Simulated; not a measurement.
Harmonic frequencies (cm⁻¹) at PBE0-D4/def2-TZVP from the program: 67, 95, 158, 187, 290, 407, 511, 605, 616, 631, 761, 886, 908, 930, 953, 959, 962, 1031, 1102, 1230, 1249, 1322, 1439, 1469, 1718, 2215, 2231, 2240, 3069, 3124, 3153, 3170, 3244.

Each molecule was computed in one conformer, which needn't be the lowest.

Question: Which molecule is it?
A. `C[SiH2]CC=S`
B. `C=C[SiH](C)S`
C. `C=CCS[SiH3]`
D. `C[SiH2]SSC`

Answer: C.

Wall-clock times of runs on species here: PBE0-D4/def2-TZVP vibrational analysis (4 runs), 88 s to 6.3 min each. They ran on 2 to 4 threads of various AMD EPYC and Arm Neoverse processors, plus one NVIDIA H100 GPU for one of the runs. Shared hosts and GPUs; development build.
